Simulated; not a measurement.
C2H4NO, charge -1, singlet, at a GFN2-xTB geometry (a state made from the parent by changing its charge) (a gas-phase anion, which may not be bound at this level). Base run: CCSD(T)/def2-SV(P) run with an electronic-structure code.

The input:
Input:
```yaml
crystal:
  periodic: [false, false, false]
  atoms:
    - {symbol: C, position_ang: [-1.44487936, -0.18709527, -0.02399125]}
    - {symbol: N, position_ang: [-0.22781840, -0.42226441, -0.76011972]}
    - {symbol: C, position_ang: [0.86541682, 0.00123629, -0.19983620]}
    - {symbol: O, position_ang: [1.08476800, 0.58714188, 0.87877239]}
    - {symbol: H, position_ang: [-2.13293405, 0.43677800, -0.61660762]}
    - {symbol: H, position_ang: [-1.95868284, -1.14153000, 0.17227513]}
    - {symbol: H, position_ang: [-1.26945368, 0.31497233, 0.93996707]}
    - {symbol: H, position_ang: [1.75443052, -0.23635047, -0.86201101]}
basis:
  gaussian:
    orbitals: def2-SV_P_.json
total_charge: -1
magnetization: {spin_polarized: false}
correlation: {method: ccsd_t}
```
The basis file holds def2-SV(P) in the JSON format of the Basis Set Exchange.

The base run was repeated with changes; each row names its change, and settings that it needs were set with it.

| change | ΔE vs base (kcal/mol) | MP2 correlation (Eh) | CC correlation without the perturbative part (Eh) | basis functions |
|---|---|---|---|---|
| base | 0.000 | -0.59621 | -0.62162 | 64 |
| reference functional = pbe0 | 0.524 | - | -0.63809 | 64 |
| diis_vectors = 2 | 0.000 | -0.59621 | -0.62162 | 64 |
| method = ccsd | 12.73 | -0.59621 | -0.62162 | 64 |
| method = bccd_t | -0.138 | -0.59621 | -0.61984 | 64 |
| electrons = outside_noble_gas | 0.000 | -0.59621 | -0.62162 | 64 |
| method = mp2 | 28.68 | -0.59621 | - | 64 |
| fitting = cc-pVTZ-JKFIT (mean field), cc-pVTZ-RIFIT (correlation) | 0.062 | -0.59615 | -0.62158 | 64 |
| method = rpa | -6.00 | - | - | 64 |
| accuracy = high | -0.004 | -0.59621 | -0.62162 | 64 |

A gas-phase anion may not be bound at this level; its values then depend on the basis.
